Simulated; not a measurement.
Species: H$_{2}$AlBCl, SMILES `[BH2][Al-][Cl]` (charge -1, multiplicity 3).

Task: Give a relaxed geometry from the program with PBE0-D3(BJ)/def2-TZVPD.

Result: This is not unique; one that fits is the end point of this relaxation (other conformers can exist; outside a Z-matrix the atoms follow the SMILES, hydrogens last).
Z-matrix (Å, degrees):
```
B
H 1 1.2090
H 1 1.2106 2 118.65
Al 1 2.0588 2 120.39 3 -180.00
Cl 4 2.2324 1 121.59 2 179.98
```
